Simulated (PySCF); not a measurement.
From one molecule to another.

First species: C₈H₁₀Si.
SMILES with atom numbers: `[C:1](#[C:2][CH:3]1[CH2:4][CH2:5]1)[C:6]1=[CH:7][CH2:8][SiH2:9]1` (hydrogens: H10 on C3; H11, H12 on C4; H13, H14 on C5; H15 on C7; H16, H17 on C8; H18, H19 on Si9)

Structure used (GFN2-xTB), in Å, numbered top down from 1:
```xyz
19
C8H10Si angstrom
C      0.127   -0.065   -0.434
C     -1.068   -0.001   -0.595
C     -2.481    0.077   -0.774
C     -3.385   -0.475    0.300
C     -3.280    1.003    0.109
C      1.497   -0.130   -0.187
C      2.528   -0.313   -1.035
C      3.763   -0.290   -0.176
Si     2.616   -0.012    1.347
H     -2.808   -0.033   -1.803
H     -4.290   -0.975   -0.010
H     -2.919   -0.909    1.172
H     -2.741    1.574    0.850
H     -4.111    1.530   -0.334
H      2.508   -0.449   -2.106
H      4.329   -1.221   -0.214
H      4.452    0.514   -0.437
H      2.542   -1.105    2.315
H      2.712    1.291    2.005
```

Second species: C₂H₈F₄OSi₃.
SMILES: `FC(F)OC(F)(F)[SiH2][SiH2][SiH3]`

Levels: PBE0/pcSseg-1 for dipole moment, HOMO energy, LUMO energy and HOMO–LUMO gap; GFN2-xTB for rotational constant A and rotational constant C. Geometries: GFN2-xTB. Each structure is a single optimised conformer of the isolated species, non-relativistic unless stated; the electronic structure was computed with PySCF and density fitting.

The conformers computed, where there is a choice (atom-mapped SMILES and torsion angles):
- `[F:1][CH:2]([F:3])[O:4][C:5]([F:6])([F:7])[SiH2:8][SiH2:9][SiH3:10]`: F1–C2–O4–C5 -125°, C2–O4–C5–F6 56°, O4–C5–Si8–Si9 174°, C5–Si8–Si9–Si10 35°

```json
{"property": "dipole moment", "column X": "0.48 D", "column Y": "2.67 D"}
{"property": "HOMO energy", "column X": "-6.28 eV", "column Y": "-8.86 eV"}
{"property": "LUMO energy", "column X": "-0.62 eV", "column Y": "-1.09 eV"}
{"property": "HOMO–LUMO gap", "column X": "5.66 eV", "column Y": "7.77 eV"}
{"property": "rotational constant A", "column X": "4.277 GHz", "column Y": "1.629 GHz"}
{"property": "rotational constant C", "column X": "0.493 GHz", "column Y": "0.355 GHz"}
```

(1) Which column belongs to which species?

(2) How does each property change from the first species to the second?

Results:

(1) Column X is the first species and column Y the second. The first has 19 atoms and 72 electrons, the second 18 and 106.

(2) dipole moment +2.19 D; HOMO energy -2.58 eV; LUMO energy -0.47 eV; HOMO–LUMO gap +2.11 eV; rotational constant A -2.648 GHz; rotational constant C -0.138 GHz.

On the first: A dipole of 0.48 D is allowed in Cs, and pure rotational transitions are dipole-allowed. The dipole matches unit charges of opposite sign 0.10 Å apart (1 e·Å = 4.8032 D).

On the second: A dipole of 2.67 D is allowed in C1, and pure rotational transitions are dipole-allowed. In atomic units the dipole is 1.05 e·bohr (1 au = 2.5417 D).

Run times: of two timed runs behind this (PBE0/pcSseg-1 NMR shielding; inputs of 18 to 19 atoms), the shorter took 35 s of wall time and the longer 2 min, on one thread of Arm Neoverse N1 or Arm Neoverse V2. The hosts were shared, so the times are rough.
